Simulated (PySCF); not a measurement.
PySCF input (M06-2X/def2-TZVPD):

```python
from pyscf import gto, scf, dft

mol = gto.M(
    atom='''
    In   -0.00000000   -0.00000000   -0.31203525
    F     0.00000000    0.00000000    1.69885860
    ''',
    basis='def2-tzvpd',
    ecp='def2-tzvp',
    charge=1,
    spin=1,
    symmetry='C2v',
    verbose=4,
)

mf = dft.UKS(mol, xc='m062x').density_fit(auxbasis='def2-universal-jkfit')
mf.grids.level = 4
mf.conv_tol = 1e-9
mf.max_cycle = 100
mf.max_memory = 1500
mf.kernel()
if not mf.converged:
    mf = mf.newton()
    mf.kernel(mf.make_rdm1())
mf.analyze()
```

Output from the end of the SCF to the first few beta orbital energies:

```
Extra cycle  E= -289.615723312361  delta_E= -3.13e-12  |g|= 3.25e-06  |ddm|= 6.88e-06
converged SCF energy = -289.615723312361  <S^2> = 0.76211903  2S+1 = 2.0120825
**** SCF Summaries ****
Total Energy =                        -289.615723312361183
Nuclear Repulsion Energy =              49.736336338131423
One-electron Energy =                 -565.596703913679903
Two-electron Energy =                  226.244644263187269
Two-electron Coulomb Energy =          253.098626869599286
DFT Exchange-Correlation Energy =      -26.853982606412025
HOMO-LUMO gap [eV] =                     4.801655828461162
Wave-function symmetry = A1
alpha occupancy for each irrep:     A1   A2   B1   B2
                                     8    1    3    3
beta  occupancy for each irrep:     A1   A2   B1   B2
                                     7    1    3    3
**** MO energy ****
alpha MO #1 (A1 #1), energy= -25.4480867231223 occ= 1
alpha MO #2 (A1 #2), energy= -5.19891485220549 occ= 1
alpha MO #3 (B1 #1), energy= -3.57574320486287 occ= 1
alpha MO #4 (B2 #1), energy= -3.57574320486285 occ= 1
alpha MO #5 (A1 #3), energy= -3.56794640167805 occ= 1
alpha MO #6 (A1 #4), energy= -1.50449420202553 occ= 1
alpha MO #7 (A1 #5), energy= -1.19455570188267 occ= 1
alpha MO #8 (A2 #1), energy= -1.19455549542459 occ= 1
alpha MO #9 (B1 #2), energy= -1.1890738276889 occ= 1
alpha MO #10 (B2 #2), energy= -1.18907382768889 occ= 1
alpha MO #11 (A1 #6), energy= -1.18601507441705 occ= 1
alpha MO #12 (A1 #7), energy= -0.775995196404082 occ= 1
alpha MO #13 (B1 #3), energy= -0.708971639919089 occ= 1
alpha MO #14 (B2 #3), energy= -0.708971639919092 occ= 1
alpha MO #15 (A1 #8), energy= -0.619089555588776 occ= 1
alpha MO #16 (B1 #4), energy= -0.271891623035053 occ= 0
alpha MO #17 (B2 #4), energy= -0.271891623035052 occ= 0
alpha MO #18 (A1 #9), energy= -0.199240501780775 occ= 0
alpha MO #19 (A1 #10), energy= -0.132504239644128 occ= 0
alpha MO #20 (A2 #2), energy= -0.0896550708217023 occ= 0
alpha MO #21 (A1 #11), energy= -0.0896536133056272 occ= 0
alpha MO #22 (B1 #5), energy= -0.0841874661535611 occ= 0
alpha MO #23 (B2 #5), energy= -0.0841874661535651 occ= 0
alpha MO #24 (B1 #6), energy= -0.0763887730601249 occ= 0
alpha MO #25 (B2 #6), energy= -0.0763887730601276 occ= 0
alpha MO #26 (A1 #12), energy= -0.0679862332445887 occ= 0
alpha MO #27 (A1 #13), energy= -0.0602065341095577 occ= 0
alpha MO #28 (A1 #14), energy= 0.0309848452010826 occ= 0
alpha MO #29 (B1 #7), energy= 0.0494564893721861 occ= 0
alpha MO #30 (B2 #7), energy= 0.0494564893722123 occ= 0
alpha MO #31 (A2 #3), energy= 0.0628143471617733 occ= 0
alpha MO #32 (A1 #15), energy= 0.0628164955789217 occ= 0
alpha MO #33 (B1 #8), energy= 0.0775345364803721 occ= 0
alpha MO #34 (B2 #8), energy= 0.0775345364803686 occ= 0
alpha MO #35 (A1 #16), energy= 0.0923226694380439 occ= 0
alpha MO #36 (A1 #17), energy= 0.125281967955068 occ= 0
alpha MO #37 (A1 #18), energy= 0.215419611080996 occ= 0
alpha MO #38 (A2 #4), energy= 0.319664129939158 occ= 0
alpha MO #39 (A1 #19), energy= 0.319676064474329 occ= 0
alpha MO #40 (B1 #9), energy= 0.341042280312108 occ= 0
alpha MO #41 (B2 #9), energy= 0.341042280312076 occ= 0
alpha MO #42 (A1 #20), energy= 0.385739443606731 occ= 0
alpha MO #43 (B1 #10), energy= 0.453929783302313 occ= 0
alpha MO #44 (B2 #10), energy= 0.453929783302315 occ= 0
alpha MO #45 (B1 #11), energy= 0.461945011544965 occ= 0
alpha MO #46 (B2 #11), energy= 0.46194501154496 occ= 0
alpha MO #47 (A1 #21), energy= 0.53740227232398 occ= 0
alpha MO #48 (A1 #22), energy= 0.573195749278344 occ= 0
alpha MO #49 (A2 #5), energy= 0.573197810594809 occ= 0
alpha MO #50 (B1 #12), energy= 0.59294890841106 occ= 0
alpha MO #51 (B2 #12), energy= 0.592948908411073 occ= 0
alpha MO #52 (A1 #23), energy= 0.724009319252268 occ= 0
alpha MO #53 (B1 #13), energy= 0.742794896931047 occ= 0
alpha MO #54 (B2 #13), energy= 0.742794896931051 occ= 0
alpha MO #55 (A2 #6), energy= 0.817940132138163 occ= 0
alpha MO #56 (A1 #24), energy= 0.817940250113907 occ= 0
alpha MO #57 (A1 #25), energy= 0.857775951507509 occ= 0
alpha MO #58 (A1 #26), energy= 0.946090013417599 occ= 0
alpha MO #59 (B1 #14), energy= 0.963758748844351 occ= 0
alpha MO #60 (B2 #14), energy= 0.963758748844358 occ= 0
alpha MO #61 (A1 #27), energy= 1.21960547541838 occ= 0
alpha MO #62 (B1 #15), energy= 1.9009585638424 occ= 0
alpha MO #63 (B2 #15), energy= 1.90095856384241 occ= 0
alpha MO #64 (A2 #7), energy= 1.9387124844939 occ= 0
alpha MO #65 (A1 #28), energy= 1.93871260066449 occ= 0
alpha MO #66 (A1 #29), energy= 2.00365783252385 occ= 0
alpha MO #67 (B1 #16), energy= 2.03278373943467 occ= 0
alpha MO #68 (B2 #16), energy= 2.03278373943467 occ= 0
alpha MO #69 (A2 #8), energy= 2.11381816470499 occ= 0
alpha MO #70 (A1 #30), energy= 2.11398515333338 occ= 0
alpha MO #71 (B1 #17), energy= 2.15780262241962 occ= 0
alpha MO #72 (B2 #17), energy= 2.15780262241962 occ= 0
alpha MO #73 (A1 #31), energy= 2.30496232919911 occ= 0
alpha MO #74 (A1 #32), energy= 2.77465106305091 occ= 0
alpha MO #75 (B1 #18), energy= 3.24621302656544 occ= 0
alpha MO #76 (B2 #18), energy= 3.24621302656544 occ= 0
alpha MO #77 (A1 #33), energy= 3.45690999609602 occ= 0
alpha MO #78 (A1 #34), energy= 3.87243527998659 occ= 0
alpha MO #79 (A1 #35), energy= 6.72261305179007 occ= 0
alpha MO #80 (A2 #9), energy= 6.72284819281996 occ= 0
alpha MO #81 (B1 #19), energy= 6.74063876102642 occ= 0
alpha MO #82 (B2 #19), energy= 6.74063876102642 occ= 0
alpha MO #83 (B1 #20), energy= 6.75362714065405 occ= 0
alpha MO #84 (B2 #20), energy= 6.75362714065405 occ= 0
alpha MO #85 (A1 #36), energy= 6.82208175280871 occ= 0
alpha MO #86 (A2 #10), energy= 8.26766381899589 occ= 0
alpha MO #87 (A1 #37), energy= 8.26773649823419 occ= 0
alpha MO #88 (B1 #21), energy= 8.28124361885174 occ= 0
alpha MO #89 (B2 #21), energy= 8.28124361885171 occ= 0
alpha MO #90 (A1 #38), energy= 8.44909391253705 occ= 0
alpha MO #91 (A1 #39), energy= 37.3760498901275 occ= 0
alpha MO #92 (B1 #22), energy= 38.4048676404669 occ= 0
alpha MO #93 (B2 #22), energy= 38.4048676404667 occ= 0
alpha MO #94 (A1 #40), energy= 38.765570656381 occ= 0
alpha MO #95 (A1 #41), energy= 56.9042619939622 occ= 0
alpha MO #96 (A1 #42), energy= 124.401727702096 occ= 0
beta  MO #1 (A1 #1), energy= -25.4385735988265 occ= 1
beta  MO #2 (A1 #2), energy= -5.19415749869643 occ= 1
beta  MO #3 (B1 #1), energy= -3.5724748094136 occ= 1
beta  MO #4 (B2 #1), energy= -3.57247480941359 occ= 1
beta  MO #5 (A1 #3), energy= -3.56440522335985 occ= 1
beta  MO #6 (A1 #4), energy= -1.47392459979193 occ= 1
```
